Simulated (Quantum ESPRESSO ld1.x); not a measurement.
Results of a calculation; reference values are marked as such.
Species: the neptunium ion Np+. Configuration: [Rn] 5f5 6d1 (not the ground configuration). Code: ld1.x of Quantum ESPRESSO 7.5. Model: Dirac Kohn-Sham, PW86 exchange with PBE correlation, spin-unpolarised, spherical densities, point nucleus; open shells fill j = l - 1/2 first.

Normalised radial functions P(r) = r R(r) (large component), r in bohr:

```
   r/bohr * 6p3/2 (the largest magnitude, 0.721, reaches the edge; | marks zero)
0.0006333                             *
 0.001023                             *
 0.001641                             *
 0.002652                             *
 0.004285                             |*
 0.006925                             |*
   0.0111                             |  *
  0.01794                             |   *
    0.029                             |     *
  0.04686                             |   *
  0.07573                         *   |
   0.1214                     *       |
   0.1962                             |   *
   0.3171                             |        *
   0.5124                *            |
   0.8215                       *     |
    1.328                             |                          *
    2.146                             |                          *
    3.467                             |       *
    5.559                             |*
    8.984                             *
```

6p3/2: eigenvalue -24.346 eV, 4 radial nodes at r = 0.0615, 0.172, 0.395, 0.898 bohr, <r> = 1.90 bohr, 90 % of the charge inside 2.77 bohr.

Timing: the calculation behind this took 1.8 s (wall time) on one thread (processor not recorded).
